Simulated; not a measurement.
`[CH3][Zn][TeH]` + `N[SiH2][AlH2]` → `N[SiH2][AlH][TeH]` + `[CH3][ZnH]`  (formal exchange of groups at a Te–Zn bond)

Calculated with an electronic-structure code (gas phase, PBE0-D4/def2-TZVP geometries, no zero-point term in ΔE). CCSD(T)/CBS is the MP2 limit (def2-TZVPP, def2-QZVPP) plus CCSD(T) − MP2 in def2-TZVPP, frozen cores. Elements past krypton have def2 core potentials. For Te outer-core shells are correlated without core-valence functions, which leaves a few kJ/mol of doubt a bond. Scalar relativity is left out up to krypton. Each species was taken in one conformer, which may not be the lowest.

```csv
level,ΔE (eV)
HF/CBS(def2),0.20
CCSD/CBS(def2),0.08
```

(1) What does CCSD(T)/CBS give? (An estimate is asked.)

Largest T1 diagnostic among the species: 0.014.

Answers

(1) Computed: +0.04 eV. The listed levels differ from it by 0.16, 0.04 eV.

The D4 term adds −0.04 eV with B3LYP and −0.02 eV with PBE0; it sums over pairs of atoms, weighted by their polarisabilities, and B3LYP, whose exchange is more repulsive, gets the larger term. From PBE to PBE0 (25 % exact exchange), in def2-TZVPP and without D4, ΔE moves by +0.06 eV. In def2-TZVPP, CCSD(T) changes the Hartree–Fock value by −0.23 eV (the triples alone add −0.04 eV) and MP2 by −0.23 eV.

B3LYP here is the variant with VWN-RPA as its local correlation; programs differ in this.

Wall times of runs on species here (6 to 10 atoms): PBE0-D4/def2-TZVPP single point (4 runs), 1 to 2.6 s each; MP2/def2-QZVPP single point (2 runs), 14 to 16 s each; PBE0-D4/def2-TZVP vibrational analysis (3 runs), 20 to 69 s each; CCSD(T)/def2-TZVPP single point (2 runs), 40 s to 2.1 min each. They ran on 2 to 4 threads of AMD EPYC 7B13 or Arm Neoverse V2. The hosts were shared, and the program was a development build.
